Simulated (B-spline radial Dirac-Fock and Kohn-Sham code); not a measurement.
**Photoelectron lines of Ra²⁺ at 919 eV**

System: radium as Ra²⁺, configuration [Xe] 4f14 5d10 6s2 6p6.

The run's input, task.json:

```json
{"items": [{
  "Z": 88,
  "q": 2,
  "cfg": [[1, 0, 2], [2, 0, 2], [2, 1, 6], [3, 0, 2], [3, 1, 6], [3, 2, 10], [4, 0, 2], [4, 1, 6], [4, 2, 10], [4, 3, 14], [5, 0, 2], [5, 1, 6], [5, 2, 10], [6, 0, 2], [6, 1, 6]],
  "A": 226,
  "rrms": 5.7211,
  "do": ["binding", "quiet", "photo", "scan"],
  "hv": [100, 120.0, 150, 400, 708.0, 800, 919.0, 1080.0, 1253.6, 2984.4, 3690.0, 53900.0, 67200.0, 100000, 150000, 182000.0]
}]}
```

Launch: `python xray_run.py task.json out`

These are calculated numbers from a radial atomic solver; the model is Dirac-Hartree-Slater photoionisation with all multipoles and Dirac-Fock thresholds. The asymmetry parameter β is from the dipole term alone. Kinetic energies are from the vacuum level.

The last column is dσ/dΩ = σ/(4π) · [1 − (β/2) P₂(cos θ)] at θ = 90° from the beam of unpolarised light.

| subshell | electrons | binding (eV) | kinetic (eV) | σ (kb) | β | dσ/dΩ (kb/sr) |
| --- | --- | --- | --- | --- | --- | --- |
| N3 (4p3/2) | 4 | 905.9 | 13.06 | 174 | -0.68 | 11.5 |
| N4 (4d3/2) | 4 | 662.4 | 256.6 | 222 | -0.09 | 17.2 |
| N5 (4d5/2) | 6 | 629.1 | 289.9 | 360 | 0.28 | 30.7 |
| N6 (4f5/2) | 6 | 308.0 | 611.0 | 746 | 0.72 | 70.1 |
| N7 (4f7/2) | 8 | 300.0 | 619.0 | ? | ? | ? |
| O1 (5s) | 2 | 278.2 | 640.8 | 18.3 | 1.64 | 2.05 |
| O2 (5p1/2) | 2 | 220.0 | 699.0 | 14.5 | 1.06 | 1.46 |
| O3 (5p3/2) | 4 | 181.0 | 738.0 | 52.1 | 1.10 | 5.28 |
| O4 (5d3/2) | 4 | 93.27 | 825.7 | 49.4 | 0.79 | 4.70 |
| O5 (5d5/2) | 6 | 87.68 | 831.3 | 75.1 | 1.06 | 7.56 |
| P1 (6s) | 2 | 54.94 | 864.1 | 3.92 | 1.69 | 0.444 |
| P2 (6p1/2) | 2 | 37.39 | 881.6 | 2.68 | 1.22 | 0.278 |
| P3 (6p3/2) | 4 | 31.22 | 887.8 | 8.29 | 1.20 | 0.857 |

Q: What are σ and β for N7 (4f7/2)?

A: σ = 966 kb, the largest of all subshells and 36 % of the total, and β = 0.76, which gives dσ/dΩ = 91.4 kb/sr.
